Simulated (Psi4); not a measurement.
CsF, charge +1, doublet, at a GFN2-xTB geometry (such geometries of metal compounds can be far from the true shape) (a state made from the parent by changing its charge; the spin is typed, not shown lowest) (core potentials on Cs); HF/def2-TZVP (Psi4).

A correct input:

The Psi4 input:
```
memory 2 GB

molecule mol {
1 2
Cs   -0.000000   -0.000000   -0.513525
F     0.000000    0.000000    3.138210
}

set {
  basis def2-tzvp
  reference uhf
}

energy('scf')
print_variables()
```

It converges to -119.14008 Eh.

Edit:
```diff
 1 2
-Cs   -0.000000   -0.000000   -0.513525
-F     0.000000    0.000000    3.138210
+Cs   -0.00000000   -0.00000000   -0.97042219
+F     0.00000000    0.00000000    5.93035788
 }
```

Question: What happens when this is run?

Answer: Coordinates in bohr were typed where the program reads ångström. The run ends without an error, but with the wrong result: -119.13888 Eh against -119.14008 Eh for the correct input (0.75 kcal/mol). Signs: nuclear repulsion 6.21 Eh in place of 11.74 Eh.

Edit:
```diff
 1 2
-Cs   -0.000000   -0.000000   -0.513525
-F     0.000000    0.000000    3.138210
+Cs   -0.00000000   -0.00000000   -0.51352531
+Cs   -0.00000000   -0.00000000   -0.51352531
+F     0.00000000    0.00000000    3.13821024
 }
```

Question: What happens when this is run?

Answer: The line of atom 1 was pasted twice. The program stops before any SCF cycle: `qcelemental.exceptions.ValidationError: Following atoms are too close: [(0, np.int64(1), np.float64(0.0))]`.

Edit:
```diff
 1 2
-Cs   -0.000000   -0.000000   -0.513525
-F     0.000000    0.000000    3.138210
+Cs   -0,00000000   -0.00000000   -0.51352531
+F     0.00000000    0.00000000    3.13821024
 }
```

Question: What happens when this is run?

Answer: A coordinate of atom 1 has a decimal comma. The program stops before any SCF cycle: `qcelemental.exceptions.MoleculeFormatError: Unprocessable Molecule remnants under [psi4, xyz, xyz+, psi4+]:`.

Edit:
```diff
+symmetry d2h
 }
```

Question: What does the program do after this edit?

Answer: A point group was forced that the molecule lacks. The program stops before any SCF cycle: `Fatal Error: User specified point group (D2h) is not a subgroup of the highest`.
